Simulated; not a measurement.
Consider the redistribution: `[SiH3]C[CH2][GeH3]` + `FC1=N[SiH2]1` → `[GeH3][C]1=N[SiH2]1` + `FCC[SiH3]`.

Computed with an electronic-structure code on PBE0-D4/def2-TZVP structures; ΔE is electronic, products minus reactants. CCSD(T)/CBS adds triple-zeta CCSD(T) − MP2 to the extrapolated MP2 energy (def2 sets, frozen cores). DFT in def2-TZVPP. For Ge outer-core shells are correlated without core-valence functions, which leaves a few kJ/mol of doubt a bond. Scalar relativity is left out up to krypton. Each species was taken in one conformer, which may not be the lowest.

```csv
species,ωB97X-V energy (Eh)
`[SiH3]C[CH2][GeH3]`,-2448.49427
`FC1=N[SiH2]1`,-483.31491
`[GeH3][C]1=N[SiH2]1`,-2462.07061
`FCC[SiH3]`,-469.73394
```

**Question.** Work out ΔE.

**Answer.** ΔE = (-2462.07061) + (-469.73394) − (-2448.49427) − (-483.31491) = 0.00463 Eh = +12.2 kJ/mol. CCSD(T)/CBS gives +7.8 kJ/mol.

Largest T1 diagnostic among the species: 0.016.

In def2-TZVPP, CCSD(T) changes the Hartree–Fock value by +4.4 kJ/mol (the triples alone add +0.1 kJ/mol) and MP2 changes it by +9.4 kJ/mol.

Wall times of runs on species here: PBE0-D4/def2-TZVP vibrational analysis (3 runs), 50 s to 3.3 min each. They ran on 2 to 4 threads of AMD EPYC 7R32 or Arm Neoverse V1 (where recorded). Some shared hosts; development build.
